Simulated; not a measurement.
The gradient vanishes at this geometry of Hg2H2 (point group D2h).

```xyz
4

Hg     0.0000     0.0000    -1.4646
Hg     0.0000     0.0000     1.4646
H      1.1023    -0.8481     0.0000
H     -1.1023     0.8481     0.0000
```
Charge 0, spin multiplicity 1.

Minimum or saddle, according to PBE/def2-TZVP with def2 ECPs, restricted as run?

First-order saddle, 604i cm⁻¹. Modes (cm⁻¹): 604i, 105, 551, 557, 841, 1142. The lowest imaginary mode moves mainly H4, H3. Stepping along it and relaxing lowers the energy by 45.5 kcal/mol: it ends as a complex of H2Hg + Hg (closest contact Hg1···Hg2 3.4 Å), and the point group is then C2v (minimum). Spin–orbit coupling is left out, which matters for heavy atoms.
